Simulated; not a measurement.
The mendelevium ion Md9+, configuration [Rn] 5f6. Calculated with a radial shooting solver on a logarithmic mesh with Libxc functionals: scalar-relativistic Kohn-Sham, PBEsol, spin-polarised, spherical densities, finite nucleus; open shells are filled with parallel spins first (spin-orbit coupling, left out, can overturn this in heavy ions); Fermi nuclear charge, rms radius 5.89 fm (estimated from 0.836 A^(1/3) + 0.57 fm).

Unscreened Slater integrals over Kohn-Sham orbitals (hartree). They are taken over the spin-up orbitals.

integral      value
F0(6p,6p)   0.68716
F2(6p,6p)   0.37979
F0(6p,5f)   0.78705
F2(6p,5f)   0.34120
G2(6p,5f)   0.17684
G4(6p,5f)   0.14127
F0(6p,6s)   0.73565
G1(6p,6s)   0.46154
F0(6p,5d)   0.82257
F2(6p,5d)   0.29803
G1(6p,5d)  0.084927
G3(6p,5d)  0.084388
F0(5f,5f)    1.0250
F2(5f,5f)   0.52794
F4(5f,5f)   0.35283
F6(5f,5f)   0.26232
F0(5f,6s)   0.88099
G3(5f,6s)   0.24319
F0(5f,5d)    1.1238
F2(5f,5d)   0.56873
F4(5f,5d)   0.37880
G1(5f,5d)   0.70007
G3(5f,5d)   0.43974
G5(5f,5d)   0.31683
F0(6s,6s)   0.80349
F0(6s,5d)   0.93304
G2(6s,5d)   0.16415
F0(5d,5d)    1.2620
F2(5d,5d)   0.66920
F4(5d,5d)   0.45869

Derived for the open shells (J is the average intra-shell exchange parameter used in DFT+U). 5f: F4/F2 = 0.668, F6/F2 = 0.497, J = (286 F2 + 195 F4 + 250 F6)/6435 = 0.04435 hartree.

Run time: the run behind this needed 0.3 s of wall time on one thread (processor not recorded).
